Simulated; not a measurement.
Results of a calculation; reference values are marked as such.
Task: Md III, configuration [Rn] 5f13. Level of theory: Dirac Kohn-Sham, PBEsol, spin-unpolarised, spherical densities, point nucleus; open shells fill j = l - 1/2 first (a radial shooting solver on a logarithmic mesh with Libxc functionals). Some entries of the table are withheld. Estimate them.

orbital,occ.,eigenvalue (eV),<1/r> (bohr^-1)
1s1/2,2,-146211.4,(1)
2s1/2,2,-28335.84,38.26
2p1/2,2,-27384.91,(2)
2p3/2,4,-21217.89,(3)
3s1/2,2,-7365.366,13.70
3p1/2,2,-6936.846,13.57
3p3/2,4,-5481.149,10.20
3d3/2,4,-4835.806,(4)
3d5/2,6,-4558.920,(5)
4s1/2,2,-1982.257,5.868
4p1/2,2,(6),5.742
4p3/2,4,(7),4.591
4d3/2,4,-1084.485,(8)
4d5/2,6,-1014.581,(9)
4f5/2,6,(10),3.973
4f7/2,8,(11),3.893
5s1/2,2,-467.4067,2.668
5p1/2,2,-385.7753,2.549
5p3/2,4,-281.8606,2.105
5d3/2,4,-164.6129,1.885
5d5/2,6,-149.3573,1.798
6s1/2,2,-76.6496,1.100
6p1/2,2,-52.4891,0.9725
6p3/2,4,-36.7913,0.7788
5f5/2,6,-21.2691,1.269
5f7/2,7,-19.1201,1.224

Result: 
(1) 1s1/2 <1/r> (bohr^-1): 148.1
(2) 2p1/2 <1/r> (bohr^-1): 38.05
(3) 2p3/2 <1/r> (bohr^-1): 25.41
(4) 3d3/2 <1/r> (bohr^-1): 10.11
(5) 3d5/2 <1/r> (bohr^-1): 9.508
(6) 4p1/2 eigenvalue (eV): -1784.825
(7) 4p3/2 eigenvalue (eV): -1387.775
(8) 4d3/2 <1/r> (bohr^-1): 4.420
(9) 4d5/2 <1/r> (bohr^-1): 4.208
(10) 4f5/2 eigenvalue (eV): -614.7461
(11) 4f7/2 eigenvalue (eV): -595.2101

Cost: the run behind this took 0.3 s on one thread (processor not recorded).
